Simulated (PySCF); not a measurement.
The PySCF input:
```python
from pyscf import gto, scf, dft

mol = gto.Mole()
mol.atom = '''
    C    -0.00613316    1.08295583    0.05853653
    C     0.00685792   -1.08220991    0.07093756
    C    -1.08294605   -0.00683358   -0.05863980
    C     1.08222129    0.00608767   -0.07083428
    H    -0.01505399    1.84231484   -0.72076860
    H    -0.00362364    1.57729882    1.02791527
    H     0.00710304   -1.85049784   -0.69961794
    H     0.01523239   -1.56535126    1.04591487
    H    -1.84243222   -0.00692746    0.72059245
    H    -1.57713057   -0.01535111   -1.02806518
    H     1.85038317    0.01511046    0.69979409
    H     1.56552182    0.00340356   -1.04576496
'''
mol.basis = 'def2-sv(p)'
mol.verbose = 4
mol.build()

mf = dft.RKS(mol)
mf.xc = 'r2scan'
mf = mf.density_fit(auxbasis='def2-universal-jkfit')
mf.kernel()
```

Task: What does this run give for the HOMO energy, Mulliken (on the basis functions themselves) charges in atom order?

Result: 
```
Quantity                                                                                                                                                                       Result
------------------------------------------------------------------  -----------------------------------------------------------------------------------------------------------------
HOMO energy                                                                                                                                                                  -7.37 eV
Mulliken (on the basis functions themselves) charges in atom order  C1 -0.22, C2 -0.22, C3 -0.22, C4 -0.22, H5 0.11, H6 0.11, H7 0.11, H8 0.11, H9 0.11, H10 0.11, H11 0.11, H12 0.11
```

Task: Roughly what does it cost on one core?

Result: very roughly 14 core-seconds.
